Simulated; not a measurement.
Reactions of methylamine, CH$_{5}$N.

Program: an electronic-structure code. Geometries: PBE0-D4/def2-TZVP. ΔE: electronic, gas phase. CCSD(T)/CBS adds triple-zeta CCSD(T) − MP2 to the extrapolated MP2 energy (def2 sets, frozen cores). This one scheme is used for every species. DFT in def2-TZVPP. Open shells (•) are unrestricted, without spin–orbit coupling. For Ga, Se outer-core shells are correlated without core-valence functions, which leaves a few kJ/mol of doubt a bond. Scalar relativity is left out up to krypton. One conformer a species, not always the lowest.

```json
{"reaction": "CH₃NH₂ + `[F][GaH][SeH]` → `C[Se][GaH][F]` + NH₃", "MP2/CBS(def2) (kJ/mol)": "-45", "CCSD/CBS(def2) (kJ/mol)": "-36", "B2PLYP (kJ/mol)": "-35", "ωB97M-V (kJ/mol)": "-35", "CCSD(T)/CBS(def2) (kJ/mol)": "-39"}
{"reaction": "CH₃NH₂ + `[SiH3]`• → `C[NH]`• + SiH₄", "MP2/CBS(def2) (kJ/mol)": "68", "CCSD/CBS(def2) (kJ/mol)": "44", "B2PLYP (kJ/mol)": "42", "ωB97M-V (kJ/mol)": "40", "CCSD(T)/CBS(def2) (kJ/mol)": "47"}
{"reaction": "CH₃NH₂ + `C=C[Si](N)(O)F` → `C=C[Si](N)(F)OC` + NH₃", "MP2/CBS(def2) (kJ/mol)": "14", "CCSD/CBS(def2) (kJ/mol)": "13", "B2PLYP (kJ/mol)": "12", "ωB97M-V (kJ/mol)": "11", "CCSD(T)/CBS(def2) (kJ/mol)": "12"}
{"reaction": "CH₃NH₂ + `[OH]`• → `[CH2]N`• + H₂O", "MP2/CBS(def2) (kJ/mol)": "-125", "CCSD/CBS(def2) (kJ/mol)": "-103", "B2PLYP (kJ/mol)": "-106", "ωB97M-V (kJ/mol)": "-104", "CCSD(T)/CBS(def2) (kJ/mol)": "-108"}
```

Largest T1 diagnostic: 0.016, for `[CH2]N`•.

Wall times of runs on species here (2 to 15 atoms): PBE0-D4/def2-TZVPP single point (12 runs), 0.2 to 4.2 s each on 2 to 4 threads, plus one NVIDIA H100 GPU for one of the runs; PBE0-D4/def2-TZVP vibrational analysis (11 runs), 0.8 s to 3.8 min each on 2 to 4 threads. The processor was AMD EPYC 7R13 (where recorded). Some hosts and some GPUs were shared, and the program was a development build.
